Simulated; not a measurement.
Program: an electronic-structure code. Geometries: PBE0-D4/def2-TZVP. ΔE: electronic, gas phase. CCSD(T)/CBS adds triple-zeta CCSD(T) − MP2 to the extrapolated MP2 energy (def2 sets, frozen cores). DFT in def2-TZVPP. B3LYP here is the variant with VWN-RPA as its local correlation; programs differ in this. HSE06 is defined as in plane-wave codes. One conformer a species, not always the lowest.

`BB[SiH3]` + `O/C=N/[SiH3]` → `BN=CO` + `[SiH3]B[SiH3]`  (redistribution)

`BB[SiH3]`:

```xyz
9

B    -1.615    0.603   -0.180
B    -0.588   -0.458    0.456
Si    1.359   -0.238   -0.056
H    -1.836    1.661    0.343
H    -2.118    0.430   -1.257
H    -0.817   -1.369    1.198
H     2.157   -0.036    1.186
H     1.820   -1.492   -0.716
H     1.638    0.898   -0.974
```

`O/C=N/[SiH3]`:

Cartesian coordinates in Å:
```
O 0.186 2.354 0.629
C -0.195 1.172 0.140
N 0.461 0.114 0.304
Si 0.007 -1.435 -0.311
H 1.019 2.204 1.100
H -1.139 1.283 -0.406
H -1.276 -1.382 -1.074
H 1.082 -1.932 -1.207
H -0.146 -2.379 0.825
```

`BN=CO`:

```xyz
8

B     0.728   -1.012   -0.918
N    -0.029   -0.281   -0.053
C    -0.737    0.350    0.741
O    -0.626    1.663    1.010
H     0.382   -1.106   -2.062
H     1.729   -1.537   -0.519
H    -1.545   -0.095    1.322
H     0.098    2.018    0.478
```

`[SiH3]B[SiH3]`:

Cartesian coordinates in Å:
```
Si -1.265 -0.920 -0.864
B -0.461 0.578 0.200
Si 1.427 0.619 0.878
H -1.058 -0.531 -2.293
H -2.730 -1.074 -0.644
H -0.611 -2.239 -0.652
H -1.118 1.569 0.343
H 2.200 1.350 -0.172
H 2.046 -0.724 1.047
H 1.571 1.373 2.155
```

(1) Is it downhill or uphill in electronic energy at CCSD(T)/CBS, and by how much? (An estimate is asked.)

(2) What do these levels give: B3LYP-D4, CAM-B3LYP-D4, B2PLYP, PBE, r2SCANh, r2SCAN0, HSE06, CAM-B3LYP, CCSD(T)/def2-SVP, HF/def2-TZVPP, SCS-MP2/def2-QZVPP, CCSD/CBS(def2)? (Best estimate.)

Largest T1 diagnostic among the species: 0.015.

## Answers

(1) The calculation gave: Downhill: ΔE = -33.3 kJ/mol.

(2) The program gave: B3LYP-D4 -37.7, CAM-B3LYP-D4 -35.8, B2PLYP -34.2, PBE -46.3, r2SCANh -34.0, r2SCAN0 -33.2, HSE06 -41.0, CAM-B3LYP -35.8, CCSD(T)/def2-SVP -60.8, HF/def2-TZVPP -19.2, SCS-MP2/def2-QZVPP -28.8, CCSD/CBS(def2) -31.0 kJ/mol.

In def2-TZVPP, CCSD(T) changes the Hartree–Fock value by −16.2 kJ/mol (the triples alone add −2.2 kJ/mol) and MP2 changes it by −11.9 kJ/mol. From BLYP to BHLYP (50 % exact exchange), in def2-TZVPP and without D4, ΔE moves by +11.1 kJ/mol. Leaving LDA and LC-ωPBE aside and taking each functional with its dispersion term where it has one, the values, not all of them listed here, spread over 17.6 kJ/mol, from PBE-D4 to B97M-V. LDA lies −6.5 kJ/mol from PBE without D4.

Wall times of runs on species here (8 to 10 atoms): PBE-D4/def2-TZVPP single point (4 runs), 1.4 to 3.1 s each; CCSD(T)/def2-SVP single point (4 runs), 1.1 to 3.4 s each; CAM-B3LYP-D4/def2-TZVPP single point (4 runs), 1.7 to 3.9 s each; B97M-V/def2-TZVPP single point (4 runs), 4.1 to 12 s each; PBE0-D4/def2-TZVP relaxation (4 runs), 17 to 60 s each; PBE0-D4/def2-TZVP vibrational analysis (4 runs), 47 s to 2.1 min each. They ran on 2 threads of various Arm Neoverse and Intel Xeon processors. The hosts were shared with other jobs. The program was a development build.
